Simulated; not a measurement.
Q: The table gives one normalised radial function P(r) = r R(r) of Ra3+ in [Xe] 4f14 5d8 6s2 6p5 7s2 (r in bohr). Calculated with a radial shooting solver on a logarithmic mesh with Libxc functionals: scalar-relativistic Kohn-Sham, XLYP, spin-polarised, spherical densities, finite nucleus; open shells are filled with parallel spins first (spin-orbit coupling, left out, can overturn this in heavy ions); Fermi nuclear charge, rms radius 5.7211 fm.

r         P
0.002698   0.0003
0.003686   0.0006
0.005036   0.0014
0.00688    0.0033
0.009399   0.0073
0.01284    0.0160
0.0174     0.0334
0.02377    0.0681
0.03248    0.1305
0.04437    0.2286
0.06062    0.3519
0.08281    0.4447
0.1131     0.3949
0.1533     0.1094
0.2095    -0.3572
0.2862    -0.6471
0.3909    -0.3689
0.5341     0.4050
0.7296     1.0736
0.9968     1.1237
1.351      0.7018
1.846      0.2615
2.521      0.0540
3.445      0.0053
4.706      0.0002
6.429      0.0000
8.783      0.0000

Which n and l does it have? It may be an empty orbital.

A: n = 5, l = 2: the number of nodes gives n - l - 1 = 2, the rise at small r (about r^(l+1), flatter next to the nucleus through relativity) gives l, and the extent must fit the shell. The curve is that of 5d down; the table hardly tells the two spins apart. 5d down: eigenvalue -112.08 eV, 2 radial nodes at r = 0.166, 0.459 bohr, <r> = 0.967 bohr, 90 % of the charge inside 1.41 bohr.

The run behind this took 0.31 s of wall time on one thread (processor not recorded).
